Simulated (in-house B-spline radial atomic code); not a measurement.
Th⁴⁺. Computed with a B-spline radial atomic code. Model: all-electron spherical atom, spin shells full or empty, radial basis limit, no spin-orbit coupling, Breit or QED, empty-state partial waves extrapolated as (l+1/2)^-4, RPA, G0W0 and static COHSEX of the highest shell as one setting changes (uncorrelated shells keep exact exchange).

Empty levels are discrete states of a finite basis, so the steps are uneven.

Without the two-electron picture change, core correlation of heavy ions comes too large.

Given: element Th; charge 4; filled core Xe; hamiltonian one-electron scalar X2C; mean-field start PBE; highest l of empty states 9; nuclear rms radius 5.7848 fm; lowest nl shells left uncorrelated 11; highest mean-field shell 6p; box radius 11.96 bohr.

Shell: 4f 7 7, 5d 5 5, 6s 1 1, 6p 3 3 (electrons up and down).

```tsv
highest empty level kept (hartree)	RPA correlation energy (hartree)	G0W0 level (eV)	G0W0 minus most complete (meV)	COHSEX level (eV)	linearised minus solved G0W0 (meV)
8.33	-1.1116	-61.015	300.2	-63.261	-28.5
16.67	-1.2719	-61.179	135.3	-63.688	-30.5
29.17	-1.3683	-61.242	72.3	-63.859	-31.3
50	-1.4539	-61.284	31.2	-63.983	-31.8
83.33	-1.4951	-61.302	12.7	-64.049	-32
150	-1.5103	-61.311	4.1	-64.076	-32.2
250	?	?	?	?	?
500	-1.5163	-61.314	0.5	-64.091	-32.2
1000	?	?	?	?	?
2083.3	-1.517	-61.315	0.1	-64.093	-32.2
5000	-1.5171	-61.315	0	-64.093	-32.2
16667	-1.5171	-61.315	0	-64.094	-32.2
```

Task: What follows for highest empty level kept = 1000?

Result: RPA correlation energy -1.5169 hartree; G0W0 level -61.315 eV; G0W0 minus most complete 0.2 meV; COHSEX level -64.093 eV; linearised minus solved G0W0 -32.2 meV.

Task: What follows for highest empty level kept = 250?

Result: RPA correlation energy -1.5144 hartree; G0W0 level -61.313 eV; G0W0 minus most complete 1.6 meV; COHSEX level -64.086 eV; linearised minus solved G0W0 -32.2 meV.

Timing: 12 timed runs behind this needed 1.1 to 1.5 s of wall time each (median 1.3 s), on one thread of Arm Neoverse V1. The hosts were shared with other jobs.
